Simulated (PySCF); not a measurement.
Al2(mu-F)2(Br)4 (Al2Br4F2), SMILES [F][Al]([Br])[Br].[F][Al]([Br])[Br] (of the two monomers; the molecule is their bridged dimer), neutral, multiplicity 1. Atoms are numbered in the order given.

```xyz
8

Al     0.0000     0.0000     1.4113
Al     0.0000     0.0000    -1.4113
F     -1.1719     0.0000     0.0000
Br     0.0000     1.9855     2.4370
Br     0.0000    -1.9855     2.4370
F      1.1719     0.0000     0.0000
Br     0.0000     1.9855    -2.4370
Br     0.0000    -1.9855    -2.4370
```
Charge 0, spin multiplicity 1.

Coordinates come from a B3LYP-D3(BJ)/def2-SVP optimisation. The isomer is the one that the SMILES or the coordinates give; other isomers of the formula were not compared.

The numbers are results of TDA-PBE0/def2-SVPD run with PySCF, not measurements.

Vertical excitations. Gas-phase values at a fixed geometry. State labels are in the subgroup D2h.

Computed lowest excited states:
```json
[
 {"state": "S1", "symmetry": "B3g", "energy (eV)": "6.32", "λ (nm)": "196", "f": "0.000", "main pairs": "HOMO→LUMO 93 %"},
 {"state": "S2", "symmetry": "B2u", "energy (eV)": "6.44", "λ (nm)": "192", "f": "0.052", "main pairs": "HOMO−1→LUMO 90 %"},
 {"state": "S3", "symmetry": "B1g", "energy (eV)": "6.49", "λ (nm)": "191", "f": "0.000", "main pairs": "HOMO−2→LUMO 90 %"},
 {"state": "S4", "symmetry": "Au", "energy (eV)": "6.51", "λ (nm)": "191", "f": "0.000", "main pairs": "HOMO−3→LUMO 89 %"},
 {"state": "S5", "symmetry": "B1u", "energy (eV)": "6.76", "λ (nm)": "183", "f": "0.138", "main pairs": "HOMO−4→LUMO 93 %"},
 {"state": "S6", "symmetry": "B2g", "energy (eV)": "6.77", "λ (nm)": "183", "f": "0.000", "main pairs": "HOMO−5→LUMO 92 %"},
 {"state": "T1", "symmetry": "B3g", "energy (eV)": "6.05", "λ (nm)": "205", "f": "0", "main pairs": "HOMO→LUMO 83 %, HOMO−1→LUMO+2 13 %"},
 {"state": "T2", "symmetry": "B2u", "energy (eV)": "6.13", "λ (nm)": "202", "f": "0", "main pairs": "HOMO−1→LUMO 78 %, HOMO→LUMO+2 18 %"}
]
```
Triplets are in the Tamm–Dancoff approximation.
